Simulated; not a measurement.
A set of 12 reactions (group exchange), with CCSD(T)/CBS values in kJ/mol:

| reaction | ΔE |
| --- | --- |
| `BB1OC1F` + `C1[SiH2]S1` → `BC1[SiH2]S1` + `FC1BO1` | -43.8 |
| `NC([TeH])[SiH2]F` + `[CH3][GeH3]` → `[CH3][GeH2][TeH]` + `NC[SiH2]F` | -83.5 |
| `BOC` + `F[SiH2]Cl` → `B[SiH](F)Cl` + CH₃OH | 174.6 |
| `CN[SiH2]OC` + `[BH2][GaH][SiH3]` → `[BH2][GaH][SiH2]C` + `CN[SiH2]O` | -91.4 |
| `[NH2][GaH][CH2]Cl` + `[CH3][InH2]` → `[CH3][InH][CH2]Cl` + `[NH2][GaH2]` | 0.3 |
| `CCC(C)C#N` + `C/C=C/CC` → `C/C=C/C(C)C` + `CC(C)C#N` | -1.8 |
| `[SiH3][SiH]1C[Se]1` + `N[CH2][GeH3]` → `N[CH]([SiH3])[GeH3]` + `C1[SiH2][Se]1` | 14.4 |
| `C=CCCCCCC` + `CC=O` → `CCCCCCCC=O` + `C=C` | 11.1 |
| `[CH3][GeH]([F])[SeH]` + `[SiH3]C=S` → `S=C[SiH2][SeH]` + `[CH3][GeH2][F]` | 3.1 |
| `CB(Cl)N([SiH3])[SiH3]` + `CBr` → `CB(Cl)CBr` + `[SiH3]N[SiH3]` | 101.5 |
| `[F][AlH][SH]` + `CB[Se]CF` → `CB[Se][AlH][SH]` + `FCF` | 74.4 |
| `[NH2][Ta]([NH2])(=[O])[F]` + `C=C(N)O` → `[NH2][Ta](=[O])([OH])[F]` + `C=C(N)N` | -61.4 |

Gas-phase electronic energies from the program, PBE0-D4/def2-TZVP geometries. CCSD(T)/CBS is the MP2 limit (def2-TZVPP, def2-QZVPP) plus CCSD(T) − MP2 in def2-TZVPP, frozen cores. This one scheme is used for every species. Double bonds are as drawn, so ΔE can hold a change between cis and trans. DFT in def2-TZVPP. B3LYP here is the variant with VWN-RPA as its local correlation; programs differ in this. Elements past krypton have def2 core potentials. For Br, Ga, Ge, In, Se, Ta, Te outer-core shells are correlated without core-valence functions, which leaves a few kJ/mol of doubt a bond. Scalar relativity is left out up to krypton. One conformer a species, not always the lowest. Close contacts that the SMILES don't draw, and that count in the energies: H···Al 1.94 Å in `CB[Se][AlH][SH]`.

**Question.** Give the mean, mean absolute and largest difference (level minus CCSD(T)/CBS, kJ/mol) for: PBE-D4, PBE0-D4, B3LYP-D4, B2PLYP, PBE, r2SCAN, B3LYP, HF/def2-TZVPP, SCS-MP2/def2-TZVPP, CCSD/def2-TZVPP, CCSD(T)/def2-TZVPP, MP2/def2-QZVPP, SCS-MP2/def2-QZVPP, HF/CBS(def2). (Estimate.)

**Answer.** The calculation gave: 
```tsv
level	mean	mean absolute	largest
PBE-D4	2.2	5.5	12.6
PBE0-D4	0.6	4.5	-16.5
B3LYP-D4	3.6	3.7	8.9
B2PLYP	2.6	3.7	8.5
PBE	2.4	5.6	14.6
r2SCAN	1.6	3.2	7.7
B3LYP	4.0	5.9	12.5
HF/def2-TZVPP	2.2	8.9	-29.6
SCS-MP2/def2-TZVPP	0.9	2.6	7.9
CCSD/def2-TZVPP	1.2	2.5	-6.3
CCSD(T)/def2-TZVPP	1.2	1.5	3.9
MP2/def2-QZVPP	-1.0	3.3	-8.9
SCS-MP2/def2-QZVPP	0.4	2.5	7.1
HF/CBS(def2)	2.5	9.0	-29.2
```

The largest T1 diagnostic in the set is 0.020, for `[NH2][Ta](=[O])([OH])[F]` (customary mark 0.02).

CCSD(T)/CBS is a level of theory with its own doubt, and the functionals carry their triple-zeta basis error, so these figures describe this set and don't rank the functionals.

Wall times of runs on species here (5 to 25 atoms): PBE-D4/def2-TZVPP single point (48 runs), 0.4 to 21 s each on 2 to 4 threads, plus one NVIDIA H100 GPU for 6 of the runs; B3LYP-D4/def2-TZVPP single point (48 runs), 0.6 to 25 s each on 2 to 4 threads, plus one NVIDIA H100 GPU for 6 of the runs; PBE0-D4/def2-TZVP relaxation (48 runs), 2.3 s to 2.6 min each on 2 to 4 threads, plus one NVIDIA H100 GPU for 8 of the runs; PBE0-D4/def2-TZVP vibrational analysis (37 runs), 7 s to 5.3 min each on 2 to 4 threads, plus one NVIDIA H100 GPU for 3 of the runs. They ran on various AMD EPYC, Arm Neoverse and Intel Xeon processors (where recorded). Some hosts and some GPUs were shared with other jobs. The program was a development build.
